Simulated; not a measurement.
A set of 12 reactions (group exchange), with CCSD(T)/CBS values in kJ/mol:

```csv
reaction,ΔE
`NC(=O)[SiH3]` + `F[CH]([SiH3])[AlH][SH]` → `F[CH]([SiH3])[AlH][SiH3]` + `NC(=O)S`,129.3
`N=C(S)[SiH2]O` + `Cc1ccccc1` → `N=C([SiH3])S` + `Cc1cccc(O)c1`,166.0
`NC(S)N[SiH3]` + `[SiH3][O][SnH3]` → `[SiH3][SiH2][O][SnH3]` + `NC(N)S`,52.3
`O=COC(F)[SiH3]` + `COCO` → `COC(O)C=O` + `OC(F)[SiH3]`,28.0
`OC([SiH3])S` + `O[SiH](F)[SiH2]S` → `O[SiH](F)[SiH2][SiH3]` + `OC(S)S`,72.0
`BCB(C)C` + `C=C[SiH3]` → `B/C=C/[SiH3]` + `CB(C)C`,-1.2
`NBBF` + `C[SiH2]CF` → `C[SiH2]C(F)BF` + `BN`,-42.9
`[SiH3][SiH]1O[CH2][AlH]1` + `OC(O)(O)F` → `F[SiH]1O[CH2][AlH]1` + `OC(O)(O)[SiH3]`,-134.8
`CC(=N)C=O` + `BCl` → `CC(=N)BCl` + `C=O`,-5.1
`SB[O][AlH][Cl]` + `CCl` → `SBCl` + `C[O][AlH][Cl]`,73.4
`FCB(Cl)O[SiH3]` + `F[CH2][GeH3]` → `FC[CH](F)[GeH3]` + `[SiH3]OBCl`,14.3
`BC(=C)C[SiH3]` + `[SiH3][SiH2]Cl` → `B[SiH2][SiH2]Cl` + `C=CC[SiH3]`,45.6
```

Computed with an electronic-structure code on PBE0-D4/def2-TZVP structures; ΔE is electronic, products minus reactants. CCSD(T)/CBS adds triple-zeta CCSD(T) − MP2 to the extrapolated MP2 energy (def2 sets, frozen cores). This one scheme is used for every species. DFT in def2-TZVPP. B3LYP here is the variant with VWN-RPA as its local correlation; programs differ in this. Elements past krypton have def2 core potentials. For Ge, Sn outer-core shells are correlated without core-valence functions, which leaves a few kJ/mol of doubt a bond. Scalar relativity is left out up to krypton. One conformer a species, not always the lowest. Close contacts that the SMILES don't draw, and that count in the energies: Cl···B 2.28 Å in `B[SiH2][SiH2]Cl`.

Q: Give the mean, mean absolute and largest difference (level minus CCSD(T)/CBS, kJ/mol) for: PBE-D4, PBE0-D4, B3LYP-D4, PBE, r2SCAN, PBE0, B3LYP, MP2/def2-TZVPP, SCS-MP2/def2-TZVPP, CCSD/def2-TZVPP, HF/def2-QZVPP, HF/CBS(def2), MP2/CBS(def2), CCSD/CBS(def2). (Estimate.)

A: the program gave:
```json
{"level": "PBE-D4", "mean": "-5.3", "mean absolute": "11.8", "largest": "24.2"}
{"level": "PBE0-D4", "mean": "-2.5", "mean absolute": "9.4", "largest": "28.0"}
{"level": "B3LYP-D4", "mean": "0.0", "mean absolute": "4.0", "largest": "-8.4"}
{"level": "PBE", "mean": "-5.1", "mean absolute": "12.5", "largest": "24.4"}
{"level": "r2SCAN", "mean": "-0.8", "mean absolute": "7.2", "largest": "18.3"}
{"level": "PBE0", "mean": "-2.4", "mean absolute": "9.7", "largest": "27.8"}
{"level": "B3LYP", "mean": "0.3", "mean absolute": "5.0", "largest": "-9.0"}
{"level": "MP2/def2-TZVPP", "mean": "2.0", "mean absolute": "3.9", "largest": "10.6"}
{"level": "SCS-MP2/def2-TZVPP", "mean": "2.4", "mean absolute": "3.9", "largest": "11.4"}
{"level": "CCSD/def2-TZVPP", "mean": "1.2", "mean absolute": "2.1", "largest": "9.0"}
{"level": "HF/def2-QZVPP", "mean": "7.9", "mean absolute": "9.4", "largest": "39.9"}
{"level": "HF/CBS(def2)", "mean": "7.9", "mean absolute": "9.4", "largest": "40.1"}
{"level": "MP2/CBS(def2)", "mean": "1.8", "mean absolute": "4.7", "largest": "-12.0"}
{"level": "CCSD/CBS(def2)", "mean": "1.0", "mean absolute": "1.5", "largest": "5.1"}
```

The largest T1 diagnostic in the set is 0.016, for `NC(=O)[SiH3]` (customary mark 0.02).

CCSD(T)/CBS is a level of theory with its own doubt, and the functionals carry their triple-zeta basis error, so these figures describe this set and don't rank the functionals.

Wall times of runs on species here (4 to 16 atoms): PBE-D4/def2-TZVPP single point (48 runs), 0.4 to 12 s each on 2 to 4 threads, plus one NVIDIA H100 GPU for 3 of the runs; PBE0-D4/def2-TZVPP single point (48 runs), 0.35 to 8.5 s each on 2 to 4 threads, plus one NVIDIA H100 GPU for 3 of the runs; CCSD(T)/def2-QZVPP single point (7 runs), 6.5 s to 5.5 min each on 2 threads, plus one NVIDIA H100 GPU for 2 of the runs; MP2/def2-QZVPP single point (41 runs), 5.5 to 46 s each on 2 to 4 threads, plus one NVIDIA H100 GPU for 3 of the runs; CCSD(T)/def2-TZVPP single point (48 runs), 1 s to 15 min each on 2 to 4 threads, plus one NVIDIA H100 GPU for 5 of the runs; PBE0-D4/def2-TZVP vibrational analysis (33 runs), 3.1 s to 4.2 min each on 2 to 4 threads, plus one NVIDIA H100 GPU for 2 of the runs. They ran on various AMD EPYC, Arm Neoverse and Intel Xeon processors (where recorded). Some hosts and some GPUs were shared, so the times are rough. The program was a development build.
